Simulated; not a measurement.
Calculated with an electronic-structure code (gas phase, PBE0-D4/def2-TZVP geometries, no zero-point term in ΔE). CCSD(T)/CBS adds triple-zeta CCSD(T) − MP2 to the extrapolated MP2 energy (def2 sets, frozen cores). This one scheme is used for every species. Functionals use def2-TZVPP. B3LYP here is the variant with VWN-RPA as its local correlation; programs differ in this. One conformer a species, not always the lowest.

Consider the substitution at a C–C bond: `N=CC1(F)C[SiH2]1` + `[OH][AlH2]` → `N=C[O][AlH2]` + `FC1C[SiH2]1`.

`N=CC1(F)C[SiH2]1`:

```xyz
12

N    -0.742    2.328    0.796
C    -0.291    1.413    0.049
C    -0.192   -0.019    0.368
F    -0.767   -0.336    1.572
C    -0.483   -1.021   -0.755
Si    1.289   -1.024   -0.230
H    -1.051    1.935    1.687
H     0.079    1.685   -0.945
H    -0.824   -0.607   -1.699
H    -1.075   -1.868   -0.421
H     2.315   -0.355   -1.054
H     1.742   -2.131    0.632
```

`[OH][AlH2]`:

```xyz
5

O    -1.207    0.140   -0.069
Al    0.445   -0.242   -0.067
H    -1.559    0.954    0.286
H     1.487    0.782    0.548
H     0.833   -1.634   -0.699
```

`N=C[O][AlH2]`:

Z-matrix (Å, degrees):
```
C
O 1 1.340
N 1 1.258 2 128.6
H 1 1.091 2 112.1 3 178.7
Al 2 1.708 1 137.3 3 39.8
H 3 1.021 1 111.9 2 -0.8
H 5 1.578 2 118.5 1 5.2
H 5 1.572 2 114.8 1 -175.4
```

`FC1C[SiH2]1`:

Z-matrix (Å, degrees):
```
C
C 1 1.522
Si 1 1.863 2 65.8
F 1 1.372 2 116.1 3 116.1
H 1 1.088 2 115.4 3 -112.1
H 2 1.085 1 117.8 3 118.2
H 2 1.087 1 113.5 3 -106.4
H 3 1.478 1 119.3 2 -107.2
H 3 1.476 1 119.0 2 100.8
```

CCSD(T)/CBS gives +7.1 kcal/mol.

(1) Another level gave +7.8 kcal/mol. Which?
A. MP2/def2-TZVPP
B. B2PLYP/def2-TZVPP
C. B3LYP/def2-TZVPP
D. CCSD(T)/def2-TZVPP

Largest T1 diagnostic among the species: 0.015.

Answers

(1) A. MP2/def2-TZVPP 7.8, B2PLYP 5.2, B3LYP 3.8, CCSD(T)/def2-TZVPP 6.5 kcal/mol.

The D4 term adds +1.1 kcal/mol with B3LYP and +0.6 kcal/mol with PBE0; it sums over pairs of atoms, weighted by their polarisabilities, and B3LYP, whose exchange is more repulsive, gets the larger term. In def2-TZVPP, CCSD(T) changes the Hartree–Fock value by +4.4 kcal/mol (the triples alone add +0.5 kcal/mol) and MP2 changes it by +5.7 kcal/mol.

CCSD(T)/CBS has its own doubt, a few kJ/mol and more with outer-core shells, so smaller differences from it don't rank the levels.

Wall-clock times of runs on species here (5 to 12 atoms): PBE0-D4/def2-TZVPP single point (4 runs), 0.7 to 3.2 s each on 2 to 4 threads; PBE0-D4/def2-TZVP relaxation (4 runs), 2.9 s to 1.9 min each on 2 to 4 threads; CCSD(T)/def2-TZVPP single point (4 runs), 2.9 s to 4.2 min each on 2 to 4 threads; PBE0-D4/def2-TZVP vibrational analysis (3 runs), 22 s to 2 min each on 2 threads. They ran on Arm Neoverse V1 or Arm Neoverse V2 (where recorded). Some hosts were shared with other jobs. The program was a development build.
